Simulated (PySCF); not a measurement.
PySCF input:

```python
from pyscf import gto, scf, dft

mol = gto.M(
    atom='''
    Cl   -0.00000000   -0.00000000   -1.70646592
    I     0.00000000    0.00000000    0.54735699
    ''',
    basis='def2-tzvpd',
    ecp='def2-tzvp',
    charge=1,
    spin=1,
    symmetry='C2v',
    verbose=4,
)

mf = dft.UKS(mol, xc='pw6b95').density_fit(auxbasis='def2-universal-jkfit')
mf.grids.level = 3
mf.conv_tol = 1e-9
mf.max_cycle = 100
mf.max_memory = 1500
mf.kernel()
if not mf.converged:
    mf = mf.newton()
    mf.kernel(mf.make_rdm1())
mf.analyze()
```

Q: Predict the final energy.

A: -758.08481 Eh (PW6B95/def2-TZVPD).
